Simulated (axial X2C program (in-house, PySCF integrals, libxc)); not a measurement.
## Levels of AgAt⁻ by electron attachment to AgAt (EOM-EA-CCSD)

Calculated with an in-house all-electron X2C program for linear molecules (integrals from PySCF): two-component X2C with atomic mean-field Coulomb and Gaunt terms, Gaussian nuclei, basis At dyall-acv3z, Ag dyall-acv3z with contracted cores.

R = 2.793 Å (1.045 times 2.673 Å, the PBE0 minimum at charge 0 for the lowest determinant).

Levels of AgAt⁻ obtained by attaching an electron to AgAt:

```
  Ω  binding energy (eV)  above lowest (cm⁻¹)                 attached spinor  one-particle weight
1/2                1.296                    0  56% Ag sσ, 25% Ag pσ, 8% At pσ                 0.96
1/2               -0.225                12264  69% Ag pσ, 20% Ag sσ, 8% Ag pπ                 1.00
1/2               -0.264                12583             87% Ag pπ, 7% Ag pσ                 1.00
3/2               -0.276                12676                       95% Ag pπ                 1.00
1/2               -0.575                15089            72% Ag sσ, 23% Ag pσ                 0.99
1/2               -1.006                18562            82% Ag pπ, 10% Ag dπ                 0.98
3/2               -1.067                19060            80% Ag pπ, 13% Ag dπ                 0.98
```

(1) What is the splitting of the first π pair in the table, and is it regular or inverted?

Negative binding energies belong to unbound states, resonances or levels that the basis set holds; within some tenths of an eV of zero the sign is not settled.

This point took 28 s on 1 thread of Arm Neoverse V1 (shared host).

Reference electrons by ω block (each with its −ω partner): 1/2: 38, 3/2: 20, 5/2: 7, 7/2: 1. 18 electrons of AgAt correlated (inner shells frozen), 84 natural virtual spinors (a truncated set); levels can be off by some tenths of an eV. Roots sought by Ω: (1/2: 5, 3/2: 4, 5/2: 2, 7/2: 1); rows need 60 % one-particle weight and stop where some Ω has no more roots. Missing are any skipped roots, higher Ω and states of a further excitation; these come out far too high here and may in truth be low or lowest. T1 of the reference 0.024 (Lee–Taylor). Number of frozen shells: At 5 s, 4 p, 3 d, 1 f; Ag 4 s, 3 p, 1 d.

## Answers

(1) E(3/2) − E(1/2) = 12676 − 12583 = 93 cm⁻¹ at EOM-EA-CCSD: regular, Ω = 1/2 lower. Splittings at this level can be off by ten to twenty per cent.
